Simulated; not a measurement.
Isolated molecules relaxed with PBE0-D4/def2-TZVP; ΔE leaves out vibrations. CCSD(T)/CBS adds triple-zeta CCSD(T) − MP2 to the extrapolated MP2 energy (def2 sets, frozen cores). Functionals use def2-TZVPP. B3LYP here is the variant with VWN-RPA as its local correlation; programs differ in this. HSE06 is defined as in plane-wave codes. One conformer a species, not always the lowest.

Reaction (formal exchange of groups at the Si–C bond): `NC[SiH2][SiH2]Cl` + `NN[SiH3]` → `[SiH3]N[SiH2][SiH2]Cl` + `NCN`

```tsv
level	ΔE (kJ/mol)	difference from CCSD(T)/CBS
PBE-D4	-173.8	20.1
BLYP-D4	-180.5	13.4
B3LYP-D4	-186.2	7.7
r2SCAN0-D4	-191.2	2.7
HSE06-D4	-181.4	12.5
CAM-B3LYP-D4	-187.5	6.4
B2PLYP	-187.8	6.1
PBE-QIDH	-191.1	2.8
PBE	-169.3	24.6
revPBE	-165.4	28.5
B3LYP	-178.7	15.2
CCSD/def2-SVP	-185.0	8.9
HF/def2-QZVPP	-198.9	-5.0
SCS-MP2/def2-QZVPP	-198.2	-4.3
MP2/CBS(def2)	-201.0	-7.1
CCSD/CBS(def2)	-194.5	-0.6
CCSD(T)/CBS	-193.9	0
```

Largest T1 diagnostic among the species: 0.011.

From PBE to PBE0 (25 % exact exchange), in def2-TZVPP and without D4, ΔE moves by −8.1 kJ/mol. The D4 term adds −7.5 kJ/mol with B3LYP and −4.2 kJ/mol with PBE0; it sums over pairs of atoms, weighted by their polarisabilities, and B3LYP, whose exchange is more repulsive, gets the larger term. Leaving LDA and LC-ωPBE aside and taking each functional with its dispersion term where it has one, the values, not all of them listed here, spread over 22.6 kJ/mol, from BHLYP-D4 to PBE-D4. LDA lies −6.3 kJ/mol from PBE without D4.

CCSD(T)/CBS has its own doubt, a few kJ/mol and more with outer-core shells, so smaller differences from it don't rank the levels.

Wall-clock times of runs on species here (9 to 13 atoms): BLYP-D4/def2-TZVPP single point (4 runs), 1.2 to 3 s each; PBE0-D4/def2-TZVPP single point (4 runs), 1.6 to 10 s each; B3LYP-D4/def2-TZVPP single point (4 runs), 1.9 to 14 s each; PBE0-D4/def2-TZVP vibrational analysis (4 runs), 46 s to 4 min each. They ran on 2 to 4 threads of various Arm Neoverse and Intel Xeon processors (where recorded). Some hosts were shared with other jobs. The program was a development build.
